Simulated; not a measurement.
All-electron atom: Md1.5+ in [Rn] 5f11.5 7s1 7p1 (fractional occupations, a model configuration).

Calculated with a radial shooting solver on a logarithmic mesh with Libxc functionals: scalar-relativistic Kohn-Sham, BLYP, spin-unpolarised, spherical densities, finite nucleus; Fermi nuclear charge, rms radius 5.89 fm (estimated from 0.836 A^(1/3) + 0.57 fm).

Energy parts (hartree):
total: -35608.7518
kinetic: 43752.4804
electron-nucleus: -91798.0138
Hartree: 12998.0490
exchange-correlation: -561.2674

Orbitals (lengths in bohr, moments of r in powers of bohr; r(90%) holds 90 % of the orbital's charge):
orbital  occ.  eigenvalue (hartree)  r(90%)
1s          2             -5374.369  0.0221
2s          2             -1043.518  0.0777
2p          6             -835.0648  0.0779
3s          2             -271.6711   0.189
3p          6             -215.0079   0.202
3d         10             -172.7479   0.190
4s          2             -73.37841   0.393
4p          6             -54.94291   0.433
4d         10             -38.84083   0.457
4f         14             -22.66097   0.459
5s          2             -17.55029   0.782
5p          6             -11.60946   0.896
5d         10              -6.05870    1.05
5f       11.5              -1.00194    1.61
6s          2              -3.04145    1.72
6p          6              -1.63707    2.19
7s          1              -0.59722    4.35
7p          1              -0.36150    5.82

The highest occupied level is 7p at -9.837 eV. The density falls to 0.001 e/bohr^3 at r = 4.83 bohr.

Cost: the run behind this took 0.18 s on one thread (processor not recorded).
